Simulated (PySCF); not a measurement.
Mapped SMILES: `[CH2:1]=[C:2]1[SiH2:3][CH2:4][Si@H:5]1[C:6]([F:7])([F:8])[F:9]`; H(Xn) means a hydrogen on atom n. Ha(Si3), Ha(C4) are cis to C6 on the ring; Ha(C1) is cis to Si3; Hb(Si3), Hb(C4) are trans to C6 on the ring; Hb(C1) is trans to Si3.

- GIAO PBE0/pcSseg-1 shieldings
- GFN2-xTB geometry
- program: PySCF
- relativity neglected, averaged over atoms made equivalent by symmetry, fast rotation or ring inversion, one conformer, in vacuum

Scale: 13C (186.93 ppm) and 1H (31.72 ppm) and 29Si (349.16 ppm) vs TMS; 19F (170.95 ppm) against CFCl3 (reference shieldings calculated alike).

```
   atoms  nucleus  count  δ (ppm)
      C4      13C      1     -6.7
      C2      13C      1    159.1
     Si5     29Si      1        ?
  Ha(C1)       1H      1     6.84
 Hb(Si3)       1H      1     5.03
      C1      13C      1    159.5
 Ha(Si3)       1H      1     5.07
  Hb(C4)       1H      1        ?
  Hb(C1)       1H      1        ?
      C6      13C      1        ?
  Ha(C4)       1H      1     0.78
F7/F8/F9      19F      3    -76.9
     Si3     29Si      1    -39.2
  H(Si5)       1H      1     5.27
```

Q: Fill in the missing shifts.

A: 
- C6: 140.0 ppm, CF3 carbon; 3 electronegative neighbours deshield it
- Hb(C1): 6.98 ppm, hydrogen on a terminal =CH2 carbon; olefinic region
- Hb(C4): 0.69 ppm, hydrogen on an sp3 CH2 bonded to 2 Si; an electropositive neighbour shields it, as in TMS itself
- Si5: -21.7 ppm, silicon bonded to 3 C, H, in a 4-membered ring

Shifts are as computed. Against solution values, carbons near 30 ppm lie about +3 ppm off and those near 130 ppm about +5 ppm. Of 1211 compounds with measured shifts, 218 miss one by over three times the rms of a fit or turn the order of signals round; such compounds aren't used in these exercises. Unscaled 19F shifts against computed CFCl3 carry errors that often reach 10 to 50 ppm.

Run time: the PBE0/pcSseg-1 NMR shielding run behind this (16 atoms in its input) took 2.1 min (wall time) on one thread of Intel Xeon at 2.5 GHz, with a peak memory of 0.91 GiB. The host was shared with other jobs.
